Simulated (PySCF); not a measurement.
Isomers of C9H8S, mass 148.035 u with the commonest isotopes. Level of theory: PySCF, PBE0-D3(BJ)/def2-SVP geometry optimisation, gas phase. One conformer each, none proved a minimum here; rigid rotors.

Task: Order these by rotational constant C, largest first.
A. `[CH:1]#[C:2][c:3]1[cH:4][cH:5][c:6]([S:7][CH3:8])[cH:9][cH:10]1` with C5–C6–S7–C8 180°
B. `c1cc2ccsc2cc1C` (6-methylbenzo[b]thiophene)
C. `[CH3:1][C:2]#[C:3][c:4]1[cH:5][cH:6][cH:7][cH:8][c:9]1[SH:10]` with C8–C9–S10–H 180°

Result: B (664.6 MHz), C (558.1 MHz), A (493.8 MHz).

Task: Order these by radius of gyration √(Σ m r²/M), smallest first.
A. 6-methylbenzo[b]thiophene (`s1c2c(ccc(C)c2)cc1`)
B. `[CH:1]#[C:2][c:3]1[cH:4][cH:5][c:6]([S:7][CH3:8])[cH:9][cH:10]1` with C5–C6–S7–C8 180°
C. `[CH3:1][C:2]#[C:3][c:4]1[cH:5][cH:6][cH:7][cH:8][c:9]1[SH:10]` with C8–C9–S10–H 180°

Result: A (2.269 Å), C (2.475 Å), B (2.632 Å).

Task: Order these by rotational constant B, smallest first.
A. `[CH3:1][C:2]#[C:3][c:4]1[cH:5][cH:6][cH:7][cH:8][c:9]1[SH:10]` with C8–C9–S10–H 180°
B. `[CH:1]#[C:2][c:3]1[cH:4][cH:5][c:6]([S:7][CH3:8])[cH:9][cH:10]1` with C5–C6–S7–C8 180°
C. `Cc1ccc2ccsc2c1` (6-methylbenzo[b]thiophene)

Result: B (559.4 MHz), A (818.5 MHz), C (880.2 MHz).

```csv
SMILES,point group,Ia (u·Å²),Ib (u·Å²),Ic (u·Å²),κ,μa (D),μb (D),μc (D)
CC#Cc1ccccc1S,near Cs,291.23,617.42,905.46,-0.56,1.34,1.02,0.01
C#Cc1ccc(SC)cc1,Cs,123.28,903.49,1023.50,-0.96,1.15,1.27,0.01
Cc1ccc2ccsc2c1,–,189.46,574.19,760.47,-0.78,0.44,0.45,0.06
```

Time and hardware: 3 timed runs behind this (PBE0-D3(BJ)/def2-SVP geometry optimisation; inputs of 18 atoms) needed 89 s to 3.3 min of wall time each, on one thread of Arm Neoverse N1 (where recorded). Some hosts were shared, so the times are rough.
